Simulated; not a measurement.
Species: Np II. Configuration: [Rn] 5f4.5 6d0.5 7s1 (fractional occupations, a model configuration). Calculated with a radial shooting solver on a logarithmic mesh with Libxc functionals: Dirac Kohn-Sham, PBE, spin-unpolarised, spherical densities, finite nucleus; open shells fill j = l - 1/2 first; Fermi nuclear charge, rms radius 5.7436 fm.

Unscreened Slater integrals over Kohn-Sham orbitals (cm^-1). Large and small components are both included. Empty in this configuration: 5f7/2.

integral,value
"F0(6d3/2,6d3/2)",67693
"F2(6d3/2,6d3/2)",35082
"F0(6d3/2,5f5/2)",83805
"F2(6d3/2,5f5/2)",28221
"G1(6d3/2,5f5/2)",19578
"G3(6d3/2,5f5/2)",13704
"F0(6d3/2,7s1/2)",57637
"G2(6d3/2,7s1/2)",22197
"F0(6d3/2,6p3/2)",80227
"F2(6d3/2,6p3/2)",37391
"G1(6d3/2,6p3/2)",41677
"G3(6d3/2,6p3/2)",25817
"F0(6d3/2,5f7/2)",83279
"F2(6d3/2,5f7/2)",28813
"G3(6d3/2,5f7/2)",14540
"G5(6d3/2,5f7/2)",10618
"F0(5f5/2,5f5/2)",141380
"F2(5f5/2,5f5/2)",68321
"F4(5f5/2,5f5/2)",43936
"F0(5f5/2,7s1/2)",65405
"G3(5f5/2,7s1/2)",4911.0
"F0(5f5/2,6p3/2)",116940
"F2(5f5/2,6p3/2)",52379
"G2(5f5/2,6p3/2)",36711
"G4(5f5/2,6p3/2)",26588
"F0(5f5/2,5f7/2)",138930
"F2(5f5/2,5f7/2)",66935
"F4(5f5/2,5f7/2)",42985
"G2(5f5/2,5f7/2)",66860
"G4(5f5/2,5f7/2)",42948
"G6(5f5/2,5f7/2)",31276
"F0(7s1/2,7s1/2)",52272
"F0(7s1/2,6p3/2)",63550
"G1(7s1/2,6p3/2)",7685.7
"F0(7s1/2,5f7/2)",65146
"G3(7s1/2,5f7/2)",5323.6
"F0(6p3/2,6p3/2)",105710
"F2(6p3/2,6p3/2)",57655
"F0(6p3/2,5f7/2)",115610
"F2(6p3/2,5f7/2)",52438
"G2(6p3/2,5f7/2)",37720
"G4(6p3/2,5f7/2)",27156
"F0(5f7/2,5f7/2)",136590
"F2(5f7/2,5f7/2)",65662
"F4(5f7/2,5f7/2)",42122
"F6(5f7/2,5f7/2)",30656

Timing: the calculation behind this took 0.29 s (wall time) on one thread (processor not recorded).
